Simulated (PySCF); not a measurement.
# Löwdin shares of the frontier orbitals

Compound: C₅H₁₃O₂P.
SMILES with atom numbers: `[CH3:1][CH2:2][P@H:3](=[O:4])[CH2:5][CH2:6][CH2:7][OH:8]` (hydrogens: H9, H10, H11 on C1; H12, H13 on C2; H14 on P3; H15, H16 on C5; H17, H18 on C6; H19, H20 on C7; H21 on O8)

Theory: TDDFT CAM-B3LYP/def2-SVPD, vertical, gas phase, core orbitals frozen in the response in PySCF. One conformer (not necessarily the lowest) at the PBE0-D3(BJ)/def2-SVP geometry, without solvent, vibrations or thermal averaging.

Frontier orbitals with the atoms that hold most of them (Löwdin shares over 4%, at most four atoms; ? is withheld):

| orbital | ε (eV) | atoms |
| --- | --- | --- |
| LUMO+2 | 1.47 | C6 13%, H17 12%, C1 9%, H18 7% |
| LUMO+1 | 1.45 | H14 20%, P3 9%, H13 9%, H15 7% |
| LUMO | ? | ? |
| HOMO | -8.77 | O8 54%, C7 11%, C6 10%, O4 9% |
| HOMO-1 | -9.42 | ? |
| HOMO-2 | -9.59 | O4 56%, P3 13%, O8 9%, H14 7% |
| HOMO-3 | -10.15 | O8 30%, C7 17%, C6 9%, H19 8% |

Question: Which atoms hold the LUMO, and with what shares?

Answer: C2 (bonded to C, P and 2 H) 14%; C1 (bonded to C and 3 H) 12%; H12 (bonded to C) 11%; H16 (bonded to C) 11%. By element: carbon 26% or more, hydrogen 22% or more.

Question: Give the leading atoms of the HOMO-1.

Answer: O4 (bonded to P) 49%; O8 (bonded to C and H) 11%; P3 (bonded to 2 C, O and H) 11%; C2 (bonded to C, P and 2 H) 10%. By element: oxygen 61%, phosphorus 11%, carbon 10% or more.

Question: What is the LUMO energy, and the HOMO–LUMO gap?

Answer: ε(LUMO) = 0.99 eV; the gap is 9.76 eV (0.3586 hartree).

Question: How does S1 compare with the orbital gap of 9.76 eV?

Answer: S1 is at 7.21 eV (f = 0.0057), 2.55 eV below the gap, made of HOMO→LUMO (52%), HOMO→LUMO+3 (17%), HOMO→LUMO+2 (8%). Without the coupling terms of the response equations the lowest excitation would equal the gap.

Next come S2 at 7.44 eV (f 0.032), HOMO-1→LUMO+3 (24%), HOMO→LUMO+2 (21%), HOMO-1→LUMO (20%); S3 at 7.51 eV (f 0.0035), HOMO-2→LUMO+3 (27%), HOMO-2→LUMO (17%), HOMO-1→LUMO (11%); S4 at 7.56 eV (f 0.0027), HOMO→LUMO+1 (38%), HOMO-1→LUMO+1 (16%), HOMO-1→LUMO (11%); S5 at 7.78 eV (f 0.011), HOMO→LUMO+3 (24%), HOMO→LUMO+1 (24%), HOMO-1→LUMO (12%).

On Arm Neoverse V1, one thread (shared host), this took 8.5 min of wall time and 1.4 GiB of memory at its peak.
